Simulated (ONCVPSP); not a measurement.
# Logarithmic derivatives: krypton, ONCV

- Element: krypton (Kr)
- Generator: ONCVPSP 4.0.1
- Type: optimised norm-conserving Vanderbilt (ONCV)
- Functional: PBE
- Relativity: scalar-relativistic
- Frozen core: [Ne]
- Valence charge: 26
- Reference configuration: 3s2 3p6 3d10 4s2 4p6
- Partial waves: 3s+4s: rc 1.00 bohr, ncon 5, nbas 9, qcut 15.2 1/bohr, 2 projectors; 3p+4p: rc 0.85 bohr, ncon 3, nbas 7, qcut 17.5 1/bohr, 2 projectors; 3d: rc 0.70 bohr, ncon 4, nbas 9, qcut 18.8 1/bohr, 1 projector
- Local potential: polynomial inside 0.65 bohr (lpopt 5, dvloc0 0 Ha)
- Core correction: polynomial model core, fcfact 0.15

The phase is arctan(r·R′/R) of the radial function R(r), unwrapped; energies in Ha, scanned from -11 to 5 Ha. A pole is an energy at which the radial function vanishes at the test radius. The pseudo phase is shifted by a multiple of π to meet the all-electron one at the reference energy, and phase errors are pseudo minus all-electron; the curves can meet again beyond the range given. Levels narrower than the energy grid can be missing from the lists of poles.

| channel | radius (bohr) | reference energy (Ha) | poles, all-electron | poles, pseudo | unbroken range about the reference energy with phases within 0.05 rad | phase error 1 Ha above the reference energy (rad) |
| --- | --- | --- | --- | --- | --- | --- |
| s | 1.01 | -0.85 | -9.13 | -9.13 | the whole range | +0.000 |
| p | 0.86 | -0.34 | -5.31 | -5.31 | the whole range | +0.000 |
| d | 0.71 | -2.99 | 0.95 | 1.10 | the whole range | +0.001 |

Phases in the s channel:

```json
{"E (Ha)": "-10.96", "all-electron": "0.667", "pseudo": "0.667"}
{"E (Ha)": "-10.08", "all-electron": "-1.008", "pseudo": "-1.007"}
{"E (Ha)": "-9.20", "all-electron": "-1.554", "pseudo": "-1.554"}
{"E (Ha)": "-8.32", "all-electron": "-1.699", "pseudo": "-1.699"}
{"E (Ha)": "-7.44", "all-electron": "-1.777", "pseudo": "-1.777"}
{"E (Ha)": "-6.56", "all-electron": "-1.837", "pseudo": "-1.837"}
{"E (Ha)": "-5.68", "all-electron": "-1.893", "pseudo": "-1.893"}
{"E (Ha)": "-4.80", "all-electron": "-1.955", "pseudo": "-1.955"}
{"E (Ha)": "-3.92", "all-electron": "-2.030", "pseudo": "-2.030"}
{"E (Ha)": "-3.04", "all-electron": "-2.130", "pseudo": "-2.130"}
{"E (Ha)": "-2.16", "all-electron": "-2.272", "pseudo": "-2.272"}
{"E (Ha)": "-1.28", "all-electron": "-2.489", "pseudo": "-2.489"}
{"E (Ha)": "-0.40", "all-electron": "-2.824", "pseudo": "-2.824"}
{"E (Ha)": "0.48", "all-electron": "-3.273", "pseudo": "-3.273"}
{"E (Ha)": "1.36", "all-electron": "-3.704", "pseudo": "-3.704"}
{"E (Ha)": "2.24", "all-electron": "-4.008", "pseudo": "-4.008"}
{"E (Ha)": "3.12", "all-electron": "-4.202", "pseudo": "-4.202"}
{"E (Ha)": "4.00", "all-electron": "-4.329", "pseudo": "-4.329"}
{"E (Ha)": "4.88", "all-electron": "-4.417", "pseudo": "-4.417"}
```

Run time: the ONCVPSP run behind this needed 5.7 s of wall time on one thread (processor not recorded).
